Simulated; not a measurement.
C6H24NSi4Ta⁻, that is Ta(NSiMe3)(CH2SiH3)3 with one electron more. Total charge -1; doublet. Geometry r2SCAN-D4/def2-SVP, that of the neutral singlet; atoms count from 1.

| atom | x (Å) | y (Å) | z (Å) |
| --- | --- | --- | --- |
| Ta1 | -0.7455 | -1.0888 | 0.8902 |
| N2 | 0.0892 | 0.1288 | -0.1072 |
| Si3 | 0.9121 | 1.3277 | -1.0898 |
| C4 | 2.1321 | 2.2572 | -0.0040 |
| C5 | -0.3697 | 2.5093 | -1.7911 |
| C6 | 1.8165 | 0.4443 | -2.4799 |
| H7 | 2.8763 | 1.5696 | 0.4297 |
| H8 | 2.6746 | 3.0243 | -0.5818 |
| H9 | 1.6144 | 2.7622 | 0.8275 |
| H10 | 0.1036 | 3.2834 | -2.4184 |
| H11 | -1.1035 | 1.9711 | -2.4126 |
| H12 | -0.9203 | 3.0173 | -0.9828 |
| H13 | 2.5564 | -0.2674 | -2.0792 |
| H14 | 1.1118 | -0.1213 | -3.1108 |
| H15 | 2.3506 | 1.1613 | -3.1258 |
| C16 | 0.8261 | -2.2048 | 1.8597 |
| Si17 | 2.3210 | -2.5013 | 0.7642 |
| H18 | 1.1484 | -1.6277 | 2.7506 |
| H19 | 0.3993 | -3.1633 | 2.2227 |
| H20 | 1.8908 | -2.9493 | -0.5995 |
| H21 | 3.1057 | -1.2393 | 0.6201 |
| H22 | 3.2326 | -3.5633 | 1.3025 |
| C23 | -1.8994 | -2.2668 | -0.5018 |
| Si24 | -2.6618 | -1.2550 | -1.8867 |
| H25 | -1.2230 | -3.0248 | -0.9471 |
| H26 | -2.6783 | -2.8133 | 0.0705 |
| H27 | -3.2815 | -0.0044 | -1.3417 |
| H28 | -1.6099 | -0.8683 | -2.8731 |
| H29 | -3.7438 | -1.9937 | -2.6162 |
| C30 | -1.9640 | 0.0419 | 2.2658 |
| Si31 | -1.1390 | 1.6065 | 2.8931 |
| H32 | -2.8974 | 0.3217 | 1.7358 |
| H33 | -2.2481 | -0.6251 | 3.1068 |
| H34 | 0.2772 | 1.3263 | 3.2948 |
| H35 | -1.1285 | 2.6438 | 1.8193 |
| H36 | -1.8250 | 2.1813 | 4.0963 |

In the def2 sets Ta takes a core potential; there is no spin–orbit coupling. The highest occupied level of the charge -1 doublet lies above zero (up to 1.36 eV). Energy differences put its binding near zero (0.01 eV; vertical, against the charge 0 singlet, at PBE0-D4/def2-SVP), which leaves it undecided.

(1) Estimate the Mulliken populations of the heavy atoms from the PBE0/def2-SVP orbitals of the program.

(2) Where does the spin sit?

(3) And the Mayer bond orders between heavy atoms (over 0.3)?

## Answers

(1) 
| atom | charge (e) | spin (α − β) | d electrons |
| --- | --- | --- | --- |
| Ta1 | 0.82 | 0.96 | 3.24 |
| N2 | -0.55 | -0.03 | – |
| Si3 | 0.62 | 0.01 | – |
| C4 | -0.32 | 0.00 | – |
| C5 | -0.31 | 0.00 | – |
| C6 | -0.31 | 0.00 | – |
| C16 | -0.68 | 0.00 | – |
| Si17 | 0.38 | 0.00 | – |
| C23 | -0.61 | -0.03 | – |
| Si24 | 0.38 | 0.01 | – |
| C30 | -0.69 | 0.00 | – |
| Si31 | 0.36 | 0.02 | – |
Mulliken values depend strongly on the basis.

(2) Summed by element: Ta 0.96, N -0.03, Si 0.05, C -0.04, H 0.06, of 1 unpaired in all. Largest on single atoms: Ta1 0.96, C23 -0.03, H25 0.03.

(3) Ta1–N2 1.93 (1.78 Å); Ta1–C16 0.77 (2.16 Å); Ta1–C23 0.81 (2.16 Å); Ta1–C30 0.75 (2.16 Å); N2–Si3 1.11 (1.76 Å); Si3–C4 0.98 (1.88 Å); Si3–C5 0.97 (1.88 Å); Si3–C6 0.97 (1.88 Å); C16–Si17 1.05 (1.88 Å); C23–Si24 1.05 (1.88 Å); C30–Si31 1.05 (1.88 Å).
